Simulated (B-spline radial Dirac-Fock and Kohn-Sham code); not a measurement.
## Characteristic X-ray lines: Th²⁷⁺

System: the Th²⁷⁺ ion, configuration [Kr] 4d10 4f14 5s2 5p1.

The computed values come from a radial atomic solver: ΔSCF Dirac-Fock with Breit, self-energy and vacuum polarisation, finite nucleus, configuration average. A line energy is the difference of two single-hole energies; the list is a selection of electric-dipole transitions between resolved j subshells. No correlation.

```tsv
line	energy (keV)	wavelength (Å)
K-N3	108.736	0.11402
K-N2	108.528	0.11424
K-M3	105.626	0.11738
K-M2	104.840	0.11826
K-L3	93.357	0.13281
K-L2	89.961	0.13782
L1-N3	19.557	0.63397
L1-N2	19.349	0.64078
L2-N4	19.029	0.65157
L2-N1	18.407	0.67358
L1-M3	16.448	0.75381
L2-M4	16.222	0.76432
L3-O1	16.134	0.76847
L3-N5	15.672	0.79111
L1-M2	15.661	0.79169
L3-N4	15.633	0.79308
L3-N1	15.012	0.82593
L2-M1	14.526	0.85355
L3-M5	12.986	0.95477
L3-M4	12.826	0.96665
```
